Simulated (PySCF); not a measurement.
Cost against size for one kind of job: GIAO PBE0/pcSseg-1 NMR shielding, non-relativistic, gas phase (PySCF); work: shieldings, charges and field gradients. Hardware: one thread of an Arm Neoverse V1, shared host. Other jobs ran on the host; a repeat could differ by tens of per cent or more.

| species (SMILES) | atoms | electrons | basis functions | SCF cycles | wall time |
| --- | --- | --- | --- | --- | --- |
| [SiH3][SiH]([SiH3])CCl | 14 | 74 | 158 | 12 | 23 s |
| C=COC(=O)CC | 15 | 54 | 159 | 14 | 19 s |
| C=CC(=O)OCC | 15 | 54 | 159 | 14 | 18 s |
| CCC[PH2+]CC | 20 | 58 | 179 | 12 | 28 s |
| C=CC(C)(C)O[BH2-][PH3+] | 22 | 72 | 213 | 14 | 55 s |
| C=[CH][Ge@@H]([NH2])[C@H](F)[GeH3] | 17 | 108 | 217 | 12 | ? |
| CCCC#[C][Ga]([CH3])[CH3] | 21 | 86 | 225 | 12 | 47 s |
| CC(C)(C)[As]([SiH3])[SiH3] | 22 | 100 | 232 | 12 | 53 s |
| C#C[SiH2][O][Ge@H]([CH]=O)[O][GeH3] | 17 | 128 | 248 | 14 | 2.0 min |

Question: Estimate the withheld figures.

Answer: `C=[CH][Ge@@H]([NH2])[C@H](F)[GeH3]`: 57 s.

Question: Which species took longest, and how many times the shortest run?

Answer: `C#C[SiH2][O][Ge@H]([CH]=O)[O][GeH3]`, at 2.0 min: about 6.7 times the shortest (18 s).
